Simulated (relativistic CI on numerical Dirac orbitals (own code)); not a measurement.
# Forbidden transitions in Og¹⁷⁺

Method of calculation: Dirac-Coulomb-Breit CI, KLI orbitals optimised for each configuration, model QED, unscaled Slater integrals (own radial code, finite nucleus).

CI space (outside the closed core [Xe] 4f14 5d10): 5f14.6s2.6p6.6d, 5f14.6s2.6p6.7s, 5f14.6s2.6p6.6f, 5f14.6s2.6p5.6d2, 5f14.6s2.6p6.5g, 5f14.6s2.6p6.7p, 5f14.6s2.6p6.6g, 5f14.6s2.6p5.6d.6f, 5f14.6s2.6p6.7d, 5f14.6s.6p6.6d2, 5f13.6s2.6p6.6d.5g, 5f14.6s2.6p6.8s, 5f14.6s2.6p5.6d.7s, 5f13.6s2.6p6.6d2, 5f14.6s2.6p5.6d.6g, 5f14.6s2.6p6.8p, 5f14.6s2.6p6.7f, 5f14.6s2.6p5.6d.5g, 5f14.6s.6p6.6d.6f, 5f14.6s2.6p5.6d.7p, 5f13.6s2.6p6.6d.7s, 5f14.6s2.6p6.9s, 5f14.6p6.6d3, 5f14.6p5.6d4. Double excitations out of closed p, d and f shells are left out; levels of such configurations are missing from the list, as are those of other unlisted configurations, and high levels can miss mixing partners. These lack a partner that the ground configuration has and come out too high: 5f14.6s2.6p5.6d.6f, 5f13.6s2.6p6.6d.5g, 5f14.6s2.6p5.6d.7s, 5f13.6s2.6p6.6d2, 5f14.6s2.6p5.6d.6g.

| λ vac (Å) | Lower | Upper | Type | A (s⁻¹) | log gf |
| --- | --- | --- | --- | --- | --- |
| 145.72 | 5f14.6s2.6p5.6d2 4G°_11/2 [27] | 5f13.6s2.6p6.6d2 2I°_13/2 [309] | E2 | 1.22e+05 | -5.27 |
| 147.39 | 5f14.6s2.6p5.6d2 2H°_11/2 [15] | 5f13.6s2.6p6.6d2 2K°_13/2 [228] | E2 | 2.53e+05 | -4.94 |
| 153.74 | 5f14.6s2.6p5.6d2 2G°_9/2 [23] | 5f13.6s2.6p6.6d2 2K°_13/2 [228] | E2 | 7.24e+05 | -4.44 |
| 156.49 | 5f14.6s2.6p6.6d 2D_3/2 [1] | 5f14.6s2.6p6.5g 2G_7/2 [18] | E2 | 2.19e+06 | -4.19 |
| 156.75 | 5f14.6s2.6p5.6d2 2H°_11/2 [15] | 5f14.6s2.6p5.6d.5g 2K°_15/2 [173] | E2 | 2.17e+06 | -3.89 |
| 156.80 | 5f14.6s2.6p5.6d2 2G°_9/2 [23] | 5f14.6s2.6p5.6d.5g 2I°_13/2 [204] | E2 | 1.46e+06 | -4.12 |
| 157.74 | 5f14.6s2.6p5.6d2 4G°_9/2 [11] | 5f14.6s2.6p5.6d.5g 4I°_13/2 [149] | E2 | 1.02e+06 | -4.27 |
| 158.59 | 5f14.6s2.6p5.6d2 2G°_7/2 [8] | 5f14.6s2.6p5.6d.5g 2I°_11/2 [89] | E2 | 2.92e+06 | -3.88 |
| 158.70 | 5f14.6s2.6p5.6d2 4G°_9/2 [11] | 5f14.6s2.6p5.6d.5g 2I°_13/2 [143] | E2 | 3.29e+05 | -4.76 |
| 159.81 | 5f14.6s2.6p5.6d2 4G°_9/2 [11] | 5f13.6s2.6p6.6d2 2I°_13/2 [133] | E2 | 4.84e+05 | -4.59 |
| 161.10 | 5f14.6s2.6p5.6d2 2H°_11/2 [15] | 5f13.6s2.6p6.6d2 2H°_11/2 [151] | E2 | 8.74e+04 | -5.39 |
| 161.30 | 5f14.6s2.6p5.6d2 2H°_11/2 [15] | 5f14.6s2.6p5.6d.5g 4I°_13/2 [149] | E2 | 9.38e+05 | -4.29 |
| 161.62 | 5f14.6s2.6p5.6d2 2G°_9/2 [23] | 5f14.6s2.6p5.6d.5g 4H°_13/2 [182] | E2 | 1.16e+05 | -5.20 |
| 161.87 | 5f14.6s2.6p5.6d2 2H°_11/2 [15] | 5f14.6s2.6p5.6d.5g 4I°_15/2 [146] | E2 | 1.09e+06 | -4.16 |
| 162.08 | 5f14.6s2.6p5.6d2 4G°_11/2 [27] | 5f13.6s2.6p6.6d2 2I°_13/2 [233] | E2 | 1.76e+05 | -5.01 |
| 163.23 | 5f14.6s2.6p5.6d2 2G°_9/2 [23] | 5f14.6s2.6p5.6d.5g 4H°_13/2 [177] | E2 | 4.87e+05 | -4.56 |
| 163.92 | 5f14.6s2.6p5.6d.7s 4F°_9/2 [46] | 5f13.6s2.6p6.6d.7s 4H°_13/2 [364] | E2 | 3.63e+05 | -4.69 |
| 164.53 | 5f14.6s2.6p5.6d2 4G°_11/2 [27] | 5f13.6s2.6p6.6d2 4I°_15/2 [224] | E2 | 1.32e+06 | -4.07 |
| 165.61 | 5f14.6s2.6p5.6d2 4D°_7/2 [12] | 5f13.6s2.6p6.6d2 4H°_11/2 [117] | E2 | 2.55e+05 | -4.90 |
| 166.56 | 5f14.6s2.6p5.6d2 2G°_9/2 [30] | 5f13.6s2.6p6.6d2 2I°_13/2 [233] | E2 | 5.78e+05 | -4.47 |
| 166.62 | 5f14.6s2.6p5.6d2 4G°_9/2 [11] | 5f13.6s2.6p6.6d2 4I°_13/2 [113] | E2 | 3.78e+05 | -4.66 |
| 166.76 | 5f14.6s2.6p5.6d2 4G°_11/2 [27] | 5f14.6s2.6p5.6d.5g 2I°_13/2 [204] | E2 | 2.36e+05 | -4.86 |
| 167.85 | 5f14.6s2.6p5.6d2 2G°_9/2 [30] | 5f13.6s2.6p6.6d2 2K°_13/2 [228] | E2 | 5.90e+05 | -4.46 |
| 168.02 | 5f14.6s2.6p5.6d2 2H°_11/2 [15] | 5f13.6s2.6p6.6d2 2K°_15/2 [122] | E2 | 1.55e+05 | -4.98 |
| 171.50 | 5f14.6s2.6p5.6d2 2G°_9/2 [30] | 5f14.6s2.6p5.6d.5g 2I°_13/2 [204] | E2 | 4.46e+05 | -4.56 |
| 171.78 | 5f14.6s2.6p5.6d2 2H°_11/2 [15] | 5f14.6s2.6p5.6d.5g 4I°_13/2 [105] | E2 | 1.54e+05 | -5.02 |
| 174.05 | 5f14.6s2.6p5.6d2 4G°_11/2 [27] | 5f14.6s2.6p5.6d.5g 4H°_13/2 [177] | E2 | 1.99e+05 | -4.90 |
| 174.87 | 5f14.6s2.6p5.6d2 4G°_11/2 [27] | 5f14.6s2.6p5.6d.5g 2K°_15/2 [173] | E2 | 1.01e+06 | -4.13 |
| 176.94 | 5f14.6s2.6p6.6d 2D_5/2 [2] | 5f14.6s2.6p6.5g 2G_9/2 [21] | E2 | 1.44e+06 | -4.17 |
| 177.90 | 5f14.6s2.6p5.6d2 4G°_9/2 [11] | 5f14.6s2.6p5.6d.5g 2K°_13/2 [85] | E2 | 2.97e+05 | -4.71 |
| 178.77 | 5f14.6s2.6p6.6d 2D_5/2 [2] | 5f14.6s2.6p6.5g 2G_7/2 [18] | E2 | 1.33e+05 | -5.29 |
| 179.04 | 5f14.6s2.6p5.6d2 4D°_5/2 [10] | 5f14.6s2.6p5.6d.5g 4G°_9/2 [73] | E2 | 1.01e+06 | -4.31 |
| 179.22 | 5f14.6s2.6p5.6d2 2G°_9/2 [30] | 5f14.6s2.6p5.6d.5g 4H°_13/2 [177] | E2 | 1.07e+06 | -4.14 |
| 179.71 | 5f14.6s2.6p5.6d2 4G°_9/2 [11] | 5f14.6s2.6p5.6d.5g 2I°_13/2 [80] | E2 | 6.39e+05 | -4.36 |
| 179.85 | 5f14.6s2.6p5.6d2 2H°_11/2 [15] | 5f14.6s2.6p5.6d.5g 4K°_15/2 [91] | E2 | 7.78e+05 | -4.22 |
| 180.46 | 5f14.6s2.6p5.6d2 2G°_9/2 [23] | 5f14.6s2.6p5.6d.5g 4I°_13/2 [105] | E2 | 8.91e+05 | -4.22 |
| 180.56 | 5f14.6s2.6p5.6d2 4G°_11/2 [27] | 5f14.6s2.6p5.6d.5g 4I°_13/2 [149] | E2 | 2.80e+05 | -4.72 |
| 181.27 | 5f14.6s2.6p5.6d2 4G°_11/2 [27] | 5f14.6s2.6p5.6d.5g 4I°_15/2 [146] | E2 | 7.56e+05 | -4.22 |
| 181.82 | 5f14.6s2.6p5.6d2 4G°_11/2 [27] | 5f14.6s2.6p5.6d.5g 2I°_13/2 [143] | E2 | 4.42e+05 | -4.51 |
| 184.36 | 5f14.6s2.6p5.6d2 2H°_11/2 [15] | 5f14.6s2.6p5.6d.5g 2I°_13/2 [80] | E2 | 2.29e+05 | -4.79 |
| 282.39 | 5f14.6s2.6p5.6d2 4G°_9/2 [11] | 5f14.6s2.6p5.6d.7s 4F°_9/2 [46] | E2 | 1.22e+05 | -4.84 |
| 282.82 | 5f14.6s2.6p5.6d2 4D°_7/2 [12] | 5f14.6s2.6p5.6d.7s 4F°_9/2 [46] | E2 | 1.10e+05 | -4.88 |
| 285.90 | 5f14.6s2.6p6.6d 2D_3/2 [1] | 5f14.6s2.6p6.7s 2S_1/2 [3] | E2 | 3.97e+05 | -5.01 |
| 294.03 | 5f14.6s2.6p5.6d2 2H°_11/2 [15] | 5f14.6s2.6p5.6d.7s 4F°_9/2 [46] | E2 | 1.18e+05 | -4.82 |
| 370.18 | 5f14.6s2.6p6.6d 2D_5/2 [2] | 5f14.6s2.6p6.7s 2S_1/2 [3] | E2 | 2.02e+05 | -5.08 |

Terms are leading LS components. Brackets give the number of a level in order of energy, since labels repeat. The list gives strong lines, with weight on those to low levels, among the lowest 400 of 1133 levels, so that lines to higher ones, which can be the strongest, are missing. Levels whose partners in the same complex of configurations lie outside the list can be far off, and so can their lines. Rates are taken at the computed energies, electric ones in the length gauge.

At this charge energies of transitions that change n are usually good to better than 1 %, and those within a shell (Δn = 0) to a few per cent.

LS names give the leading component of a level, which can be under half, so a name can repeat, a term be missing and a line seem to break the LS rules.

Run time: the calculation behind this needed 3.8 s of wall time on one thread of Arm Neoverse V1. The host was shared with other jobs.
